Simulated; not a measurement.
Reactions of H₁₄Si₆ (`[SiH3][SiH2][SiH2][SiH2][SiH2][SiH3]`).

Calculated with an electronic-structure code (gas phase, PBE0-D4/def2-TZVP geometries, no zero-point term in ΔE). CCSD(T)/CBS adds triple-zeta CCSD(T) − MP2 to the extrapolated MP2 energy (def2 sets, frozen cores). This one scheme is used for every species. Functionals use def2-TZVPP. For Ge outer-core shells are correlated without core-valence functions, which leaves a few kJ/mol of doubt a bond. Scalar relativity is left out up to krypton. Each species was taken in one conformer, which may not be the lowest. Close contacts that the SMILES don't draw, and that count in the energies: H···Al 2.01 Å in `[AlH2][SiH2][SiH2][SiH3]`.

```
                                                                                                                                 reaction  CCSD(T)/CBS(def2) (eV)
                           `[SiH3][SiH2][SiH2][SiH2][SiH2][SiH3]` + `[NH2][AlH2]` → `[AlH2][NH][SiH2][SiH3]` + `[SiH3][SiH2][SiH2][SiH3]`                   -0.29
            `[SiH3][SiH2][SiH2][SiH2][SiH2][SiH3]` + `[SiH3][SiH2][GeH3]` → `[SiH3][SiH2][SiH2][GeH2][SiH2][SiH3]` + `[SiH3][SiH2][SiH3]`                   -0.17
                             `[SiH3][SiH2][SiH2][SiH2][SiH2][SiH3]` + `[SH][GeH3]` → `[SiH3][SiH2][S][GeH3]` + `[SiH3][SiH2][SiH2][SiH3]`                   -0.48
                                              `[SiH3][SiH2][SiH2][SiH2][SiH2][SiH3]` + BH₃ → `B[SiH2][SiH2][SiH3]` + `[SiH3][SiH2][SiH3]`                    0.29
`[SiH3][SiH2][SiH2][SiH2][SiH2][SiH3]` + `[SiH3][SiH2][SiH2][GeH3]` → `[SiH3][SiH2][SiH2][GeH2][SiH2][SiH3]` + `[SiH3][SiH2][SiH2][SiH3]`                       ?
                                             `[SiH3][SiH2][SiH2][SiH2][SiH2][SiH3]` + HCl → `[SiH3][SiH2]Cl` + `[SiH3][SiH2][SiH2][SiH3]`                   -0.74
                                        `[SiH3][SiH2][SiH2][SiH2][SiH2][SiH3]` + `BNC` → `BN(C)[SiH2][SiH3]` + `[SiH3][SiH2][SiH2][SiH3]`                   -0.16
                        `[SiH3][SiH2][SiH2][SiH2][SiH2][SiH3]` + `[AlH2][SiH3]` → `[AlH2][SiH2][SiH2][SiH3]` + `[SiH3][SiH2][SiH2][SiH3]`                       ?
                     `[SiH3][SiH2][SiH2][SiH2][SiH2][SiH3]` + `[CH3][AlH][OH]` → `[CH3][AlH][O][SiH2][SiH3]` + `[SiH3][SiH2][SiH2][SiH3]`                   -0.85
                                        `[SiH3][SiH2][SiH2][SiH2][SiH2][SiH3]` + GeH₄ → `[SiH3][SiH2][SiH2][GeH3]` + `[SiH3][SiH2][SiH3]`                       ?
```

Q: Fill in the missing values. (An estimate is asked.)

A: The calculation gave: `[SiH3][SiH2][SiH2][SiH2][SiH2][SiH3]` + `[SiH3][SiH2][SiH2][GeH3]` → `[SiH3][SiH2][SiH2][GeH2][SiH2][SiH3]` + `[SiH3][SiH2][SiH2][SiH3]`: -0.16 eV; `[SiH3][SiH2][SiH2][SiH2][SiH2][SiH3]` + `[AlH2][SiH3]` → `[AlH2][SiH2][SiH2][SiH3]` + `[SiH3][SiH2][SiH2][SiH3]`: -0.10 eV; `[SiH3][SiH2][SiH2][SiH2][SiH2][SiH3]` + GeH₄ → `[SiH3][SiH2][SiH2][GeH3]` + `[SiH3][SiH2][SiH3]`: -0.05 eV.

Largest T1 diagnostic: 0.014, for `B[SiH2][SiH2][SiH3]`.

Wall times of runs on species here (2 to 20 atoms): PBE0-D4/def2-TZVPP single point (21 runs), 0.2 to 6 s each on 2 to 8 threads, plus one NVIDIA H100 GPU for 2 of the runs; PBE0-D4/def2-TZVP relaxation (21 runs), 0.65 s to 2.1 min each on 2 to 8 threads, plus one NVIDIA H100 GPU for 2 of the runs; CCSD(T)/def2-TZVPP single point (21 runs), 0.25 s to 18 min each on 2 to 8 threads, plus one NVIDIA H100 GPU for 2 of the runs; PBE0-D4/def2-TZVP vibrational analysis (16 runs), 1.5 s to 4.5 min each on 2 to 8 threads. They ran on various Arm Neoverse and Intel Xeon processors (where recorded). Some hosts and some GPUs were shared, and the program was a development build.
